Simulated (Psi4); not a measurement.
The Psi4 input:
```
memory 2 GB

molecule mol {
-1 2
F     2.619614   -0.161680    0.517229
C     1.292709    0.237036    0.653388
F     1.278469    1.569406    0.298047
C     0.329334   -0.580387   -0.062070
F     0.152741   -1.847791    0.532463
C    -0.976512    0.000658   -0.370303
F    -1.738566    0.559971    0.673878
F    -0.908529    1.009251   -1.263979
F    -1.834084   -0.900695   -0.904982
}

set {
  basis def2-svp
  reference uks
}

energy('svwn')
print_variables()
```

Task: Estimate the nuclear repulsion energy that SVWN/def2-SVP run with Psi4 1.11 returns for this input.

Result: 502.5983 Eh

Task: What is the computed <S^2> (SVWN/def2-SVP)?

Result: 0.752

Task: What is the computed number of basis functions (SVWN/def2-SVP)?

Result: 126

Task: What total energy does SVWN/def2-SVP give?

Result: -709.4528 Eh

A gas-phase anion may not be bound at this level; its values then depend on the basis.

These values belong to the state on which the SCF converged, which isn't shown to be the lowest.
